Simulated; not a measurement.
Program: an electronic-structure code. Geometries: PBE0-D4/def2-TZVP. ΔE: electronic, gas phase. CBS: MP2 limit from def2 TZ/QZ plus the TZ coupled-cluster correction, frozen cores. This one scheme is used for every species. Functionals use def2-TZVPP. B3LYP here is the variant with VWN-RPA as its local correlation; programs differ in this. Each species was taken in one conformer, which may not be the lowest. Close contacts that the SMILES don't draw, and that count in the energies: H···Al 2.01 Å in `[AlH2][S][AlH][SiH3]`.

Reaction (ligand exchange at the Al–S bond): `[AlH2][S][AlH][SiH3]` + H₂S → `[SiH3][AlH][SH]` + `[AlH2][SH]`

(1) Is it downhill or uphill in electronic energy at CCSD(T)/CBS, and by how much? (An estimate is asked.)

(2) What do these levels give: r2SCANh-D4, BHLYP-D4, B3LYP, r2SCAN0, HF/def2-TZVPP, SCS-MP2/def2-QZVPP? (Best estimate.)

Largest T1 diagnostic among the species: 0.013.

## Answers

(1) The program gave: Uphill: ΔE = +9.3 kJ/mol.

(2) The program gave: r2SCANh-D4 12.3, BHLYP-D4 4.2, B3LYP -9.4, r2SCAN0 10.6, HF/def2-TZVPP -19.1, SCS-MP2/def2-QZVPP 4.9 kJ/mol.

In def2-TZVPP, CCSD(T) changes the Hartree–Fock value by +26.0 kJ/mol (the triples alone add +4.6 kJ/mol) and MP2 changes it by +28.5 kJ/mol. From BLYP to BHLYP (50 % exact exchange), in def2-TZVPP and without D4, ΔE moves by +6.2 kJ/mol.

Wall times of runs on species here (3 to 10 atoms): PBE0-D4/def2-TZVPP single point (4 runs), 0.25 to 8.5 s each; BHLYP-D4/def2-TZVPP single point (4 runs), 1.6 to 75 s each; MP2/def2-QZVPP single point (2 runs), 12 to 48 s each; PBE0-D4/def2-TZVP vibrational analysis (4 runs), 2.9 s to 4.4 min each. They ran on 2 threads of Arm Neoverse V1 or Arm Neoverse V2 (where recorded). Some hosts were shared, and the program was a development build.
